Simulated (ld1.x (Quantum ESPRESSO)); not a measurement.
**Cutoff test, H, ultrasoft**

H (Z = 1), ultrasoft, made with ld1.x (Quantum ESPRESSO) 7.5 (PBE, scalar-relativistic). Core none, reference 1s1. Waves: 1s (bound): rcut 0.75, rcutus 1.05 bohr; 1s channel at 1.25 Ry: rcut 0.75, rcutus 1.05 bohr; 2p channel at 0.35 Ry: rcut 0.75, rcutus 0.85 bohr; 2p channel at 1.3 Ry: rcut 0.75, rcutus 0.85 bohr. Local part: all-electron potential smoothed inside 0.65 bohr (lloc = -1). Core correction: none. Augmentation charge: built from norm-conserving waves at rcut, not smoothed further.

The pseudo-atom Hamiltonian at the reference potential is diagonalised in spherical Bessel functions j_l(qr) that vanish at 20 bohr, with q² up to the cutoff. All-electron valence levels (Ry): 1s -0.4772.

Question: How do the lowest levels (Ry) of each channel move with the cutoff, and are there ghosts?

Answer:

```tsv
cutoff (Ry)	s #1	p #1	p #2	d #1	d #2	f #1	f #2	Σ f·Δε (mRy)
8	-0.4330	0.0294	0.1001	0.0773	0.1847	0.1194	0.2591	44.1
10	-0.4465	0.0294	0.1001	0.0773	0.1847	0.1194	0.2591	30.7
15	-0.4633	0.0294	0.1000	0.0773	0.1847	0.1194	0.2591	13.9
18	-0.4700	0.0294	0.1000	0.0773	0.1847	0.1194	0.2591	7.2
25	-0.4745	0.0294	0.1000	0.0773	0.1847	0.1194	0.2591	2.6
30	-0.4761	0.0294	0.1000	0.0773	0.1847	0.1194	0.2591	1.1
40	-0.4770	0.0294	0.1000	0.0773	0.1847	0.1194	0.2591	0.1
45	-0.4771	0.0294	0.1000	0.0773	0.1847	0.1194	0.2591	0.1
400	-0.4772	0.0294	0.1000	0.0773	0.1847	0.1194	0.2591	0.0
```

Result: no extra level below or beside the all-electron valence levels (s, p, d, f tested); 10 mRy is reached at 18 Ry and 1 mRy at 35 Ry.

The calculation behind this needed 0.34 s of wall time on one thread (processor not recorded).
